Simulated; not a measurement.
Reactions of `BC#CC`.

Isolated molecules relaxed with PBE0-D4/def2-TZVP; ΔE leaves out vibrations. CBS: MP2 limit from def2 TZ/QZ plus the TZ coupled-cluster correction, frozen cores. This one scheme is used for every species, atoms too. DFT in def2-TZVPP. No spin–orbit coupling; open shells (•) take unrestricted orbitals. Spin–orbit coupling would lower the free atoms: a little for B, C. For As, Br, Ga, Ge outer-core shells are correlated without core-valence functions, so the limit isn't a true one: a few kJ/mol of doubt a bond, and 10 to 20 or more in all where bonds break to atoms. Scalar relativity is left out up to krypton. One conformer a species, not always the lowest.

```csv
reaction,HF/CBS(def2) (kJ/mol),MP2/CBS(def2) (kJ/mol),PBE-D4 (kJ/mol),CCSD(T)/CBS(def2) (kJ/mol)
`BC#CC` + `OC=S` → `CC#COC=S` + BH₃,175,183,181,181
`BC#CC` → B• + 3 C• + 5 H•,2839,3778,3819,3701
`BC#CC` + `CC(C)N` → `BNC(C)C` + `C#CC`,-86,-97,-90,-97
`BC#CC` + `C[SiH](O)Br` → `BO[SiH](C)Br` + `C#CC`,-83,-77,-63,-78
`BC#CC` → `CB1C=C1`,-47,-58,-65,-56
`BC#CC` → `BCC#C`,61,59,71,58
`BC#CC` + `N1[SiH2][AsH]1` → `C[As]1N[SiH2]1` + `BC#C`,21,9,20,10
`BC#CC` + `B[CH2][GaH2]` → `B[CH2][GaH][CH3]` + `BC#C`,5,-15,0,-14
`BC#CC` + H–F → `BC#CF` + CH₄,106,129,100,119
`BC#CC` + `[CH3][GeH2][Cl]` → `B[CH2][GeH2][Cl]` + `C#CC`,51,41,52,41
```

Largest T1 diagnostic: 0.018, for `OC=S`.

Wall times of runs on species here (2 to 15 atoms): PBE0-D4/def2-TZVPP single point (21 runs), 0.15 to 3.6 s each; PBE0-D4/def2-TZVP vibrational analysis (17 runs), 1.2 s to 11 min each. They ran on 2 to 4 threads of various AMD EPYC, Arm Neoverse and Intel Xeon processors (where recorded). Some hosts were shared with other jobs. The program was a development build.
